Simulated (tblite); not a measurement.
C₅H₁₃ClSi.
Numbering: `[CH3:1][CH2:2][SiH:3]([CH2:4][CH3:5])[CH2:6][Cl:7]` (hydrogens: H8, H9, H10 on C1; H11, H12 on C2; H13 on Si3; H14, H15 on C4; H16, H17, H18 on C5; H19, H20 on C6)

Cartesian coordinates in Å at the GFN2-xTB level; atoms count from 1:
```xyz
20
C5H13ClSi angstrom
C     -2.2346   -1.1057    1.1391
C     -1.8467    0.1156    0.3123
Si    -0.1730   -0.0853   -0.5723
C      1.2570   -0.2388    0.6777
C      2.6328   -0.3365    0.0238
C      0.1193    1.4616   -1.6700
Cl     0.2261    2.9086   -0.6313
H     -1.4933   -1.2987    1.9104
H     -2.3030   -1.9877    0.5072
H     -3.1980   -0.9563    1.6233
H     -2.6288    0.3064   -0.4244
H     -1.8183    0.9896    0.9654
H     -0.1914   -1.2363   -1.4946
H      1.0988   -1.1214    1.2993
H      1.2498    0.6204    1.3516
H      3.4091   -0.4591    0.7771
H      2.8512    0.5654   -0.5420
H      2.6779   -1.1847   -0.6554
H      1.0501    1.4103   -2.2279
H     -0.6901    1.6433   -2.3721
```

Calculated harmonic vibrations of the isolated species, GFN2-xTB (tblite), most abundant isotopes, no scaling. Errors from tens to a few hundred cm⁻¹ against measured bands are possible. Modes of hydrogen on silicon can be 10 to 20 % off. One conformer, not necessarily the lowest.

Harmonic wavenumbers (cm⁻¹): 26.0, 48.0, 59.9, 95.3, 130.2, 157.7, 199.4, 230.4, 255.4, 289.6, 329.9, 588.2, 608.1, 636.3, 689.9, 708.7, 731.5, 745.5, 771.3, 782.1, 979.2, 983.2, 1021.3, 1023.5, 1075.7, 1078.7, 1094.2, 1190.6, 1237.5, 1240.1, 1290.3, 1291.4, 1416.4, 1418.0, 1440.7, 1471.1, 1475.1, 1508.0, 1511.3, 1512.3, 1512.6, 2171.1, 2967.6, 2970.8, 2982.2, 2982.3, 3003.3, 3006.8, 3018.3, 3018.7, 3032.7, 3035.5, 3041.7, 3043.2.

A = 1728, B = 1220, C = 846.6 MHz; mass 136.048 u (most abundant isotopes); point group C1, symmetry number 1.

Task: Zero-point energy?

Result: Half the sum of the wavenumbers: 36564 cm⁻¹ = 437.41 kJ/mol.

Task: Entropy at 298.15 K, 1 bar (ideal gas, RRHO, classical rotation)?

Result: Translation 170.13, rotation 123.75, vibration 153.73: S = 447.6 J/(mol K).

Task: And Cp and H(298.15 K) − H(0)?

Result: Cp = 167.17 J/(mol K), of which vibrations give 133.92 (their classical limit is 54 R = 449.0); H(298.15 K) − H(0) = 31.88 kJ/mol without the zero-point energy, 21.97 from vibrations.

Task: What must be added to the electronic energy to get the Gibbs energy at 298.15 K and 1 bar?

Result: ZPE + [H(298.15 K) − H(0)] − T·S = 437.41 + 31.88 − 133.46 = 335.83 kJ/mol.

Task: Blend soft modes into free rotors: weight 1/[1 + (100 cm⁻¹/ν̃)⁴] for the oscillator and the rest for a rotor with moment μB/(μ + B), μ = h/(8π²ν), B = 10⁻⁴⁴ kg m². What vibrational entropy results?

Result: 134.58 J/(mol K) in place of 153.73, which changes −T·S at 298.15 K by +5.71 kJ/mol.

Task: Which modes carry the vibrational entropy at 298.15 K?

Result: 26.0 cm⁻¹: 25.58; 48.0 cm⁻¹: 20.49; 59.9 cm⁻¹: 18.66; 95.3 cm⁻¹: 14.85; 130.2 cm⁻¹: 12.31; 157.7 cm⁻¹: 10.78 J/(mol K); the other 48 give 51.05 together.

Task: How do the functions run with temperature in this model?

Result: 
| T (K) | S (J/(mol K)) | Cp (J/(mol K)) | H − H(0) (kJ/mol) | G − H(0) (kJ/mol) | ln q(vib) |
| --- | --- | --- | --- | --- | --- |
| 150 | 355.2 | 110.1 | 11.47 | -41.81 | 4.92 |
| 250 | 420.0 | 147.5 | 24.31 | -80.68 | 8.17 |
| 400 | 502.5 | 207.9 | 51.01 | -149.99 | 12.58 |
| 600 | 599.8 | 273.0 | 99.46 | -260.44 | 18.06 |
| 900 | 724.0 | 338.7 | 191.96 | -459.60 | 25.65 |

q(vib) and H(0) count from the zero-point level.

Hindered rotation and anharmonicity are outside this model. Other conformers, if any are populated, would add a mixing term that is left out. The structure is chiral; the term R ln 2 for an equal mix with its mirror image is left out.

The GFN2-xTB harmonic vibrations run behind this (20 atoms in its input) took 0.86 s of wall time on one thread of Arm Neoverse V1. The host was shared with other jobs.
